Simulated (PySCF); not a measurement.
Ground-state electric properties of a mixed set of molecules.

All values: PBE0/def2-SVPD (PySCF) at GFN2-xTB geometries, gas phase, one conformer each. Core orbitals are frozen in the response; Δα² is half the sum of the squared differences of the principal polarisabilities.

Problem. Rank by HOMO–LUMO gap, lowest first.
A. `Cc1ccccc1[SiH3]`
B. `N#Cc1ccc(F)cc1`
C. `C=CC#CC#N`
D. `CC#CC[S@](=O)CC`
E. `C#C/C=C/C#N`
F. `ClC1=C[SiH2]C=C1`

Solution. F (5.14 eV), E (5.35 eV), C (5.55 eV), B (6.17 eV), A (6.53 eV), D (6.81 eV).

Problem. Rank by dipole moment, lowest first.
A. `CC1=CC=CC=C1[SiH3]`
B. vinylcyanoacetylene, `C(C#N)#CC=C`
C. `[CH3:1][C@@H:2]1[CH2:3][CH2:4][CH:5]=[CH:6][S@:7]1=[O:8]` with C1–C2–C3–C4 167°, C2–C3–C4–C5 46°, C3–C4–C5–C6 -7°, C5–C6–S7–O8 -136°
D. `C#C/C=C/C#N`
E. `ClC1=C[SiH2]C=C1`
F. `[CH3:1][C:2]#[C:3][CH2:4][S@:5](=[O:6])[CH2:7][CH3:8]` with C3–C4–S5–O6 173°, C4–S5–C7–C8 178°

Solution. A (0.70 D), E (1.57 D), D (4.14 D), F (4.40 D), C (4.69 D), B (5.17 D).

All values together:

```json
{"SMILES": "C#C/C=C/C#N", "formula": "C5H3N", "μ (D)": "4.14", "HOMO (eV)": "-7.83", "LUMO (eV)": "-2.49", "α (Å³)": "10.20", "Δα (Å³)": "12.00", "electrons": "40", "α per electron (Å³)": "0.255"}
{"SMILES": "CC#CC[S@](=O)CC", "formula": "C6H10OS", "μ (D)": "4.40", "HOMO (eV)": "-6.71", "LUMO (eV)": "0.11", "α (Å³)": "14.81", "Δα (Å³)": "7.21", "electrons": "70", "α per electron (Å³)": "0.212"}
{"SMILES": "C#C[C@@H]1CC[Si@H]1C=C", "formula": "C7H10Si", "μ (D)": "1.68", "HOMO (eV)": "-6.85", "LUMO (eV)": "-0.78", "α (Å³)": "15.95", "Δα (Å³)": "6.56", "electrons": "66", "α per electron (Å³)": "0.242"}
{"SMILES": "C=CC#CC#N", "formula": "C5H3N", "μ (D)": "5.17", "HOMO (eV)": "-7.88", "LUMO (eV)": "-2.33", "α (Å³)": "10.65", "Δα (Å³)": "13.21", "electrons": "40", "α per electron (Å³)": "0.266"}
{"SMILES": "Cc1ccccc1[SiH3]", "formula": "C7H10Si", "μ (D)": "0.70", "HOMO (eV)": "-7.11", "LUMO (eV)": "-0.58", "α (Å³)": "15.81", "Δα (Å³)": "8.31", "electrons": "66", "α per electron (Å³)": "0.240"}
{"SMILES": "N#Cc1ccc(F)cc1", "formula": "C7H4FN", "μ (D)": "3.13", "HOMO (eV)": "-7.85", "LUMO (eV)": "-1.68", "α (Å³)": "12.41", "Δα (Å³)": "9.43", "electrons": "62", "α per electron (Å³)": "0.200"}
{"SMILES": "ClC1=C[SiH2]C=C1", "formula": "C4H5ClSi", "μ (D)": "1.57", "HOMO (eV)": "-6.94", "LUMO (eV)": "-1.80", "α (Å³)": "12.50", "Δα (Å³)": "7.11", "electrons": "60", "α per electron (Å³)": "0.208"}
{"SMILES": "C[C@@H]1CCC=C[S@]1=O", "formula": "C6H10OS", "μ (D)": "4.69", "HOMO (eV)": "-6.55", "LUMO (eV)": "-0.57", "α (Å³)": "13.74", "Δα (Å³)": "4.91", "electrons": "70", "α per electron (Å³)": "0.196"}
```

Conformers: `[CH3:1][C:2]#[C:3][CH2:4][S@:5](=[O:6])[CH2:7][CH3:8]` with C3–C4–S5–O6 173°, C4–S5–C7–C8 178°; `[CH:1]#[C:2][C@@H:3]1[CH2:4][CH2:5][Si@H:6]1[CH:7]=[CH2:8]` with C5–Si6–C7–C8 -138°, C2–C3–C4–C5 -135°, C3–C4–C5–Si6 13°, C4–C5–Si6–C7 -123°, C2–C3–Si6–C5 130°; `[CH3:1][C@@H:2]1[CH2:3][CH2:4][CH:5]=[CH:6][S@:7]1=[O:8]` with C1–C2–C3–C4 167°, C2–C3–C4–C5 46°, C3–C4–C5–C6 -7°, C5–C6–S7–O8 -136°.

Problem. How closely does the mean polarisability follow the number of electrons in this set?

Solution. The correlation coefficient is 0.86; α per electron runs from 0.196 to 0.266 Å³.

Cost: 8 timed runs behind this (TDDFT PBE0/def2-SVPD; inputs of 9 to 18 atoms) took 11 to 57 s of wall time each (median 41 s), on one thread of various AMD EPYC and Arm Neoverse processors (where recorded). Some hosts were shared with other jobs.
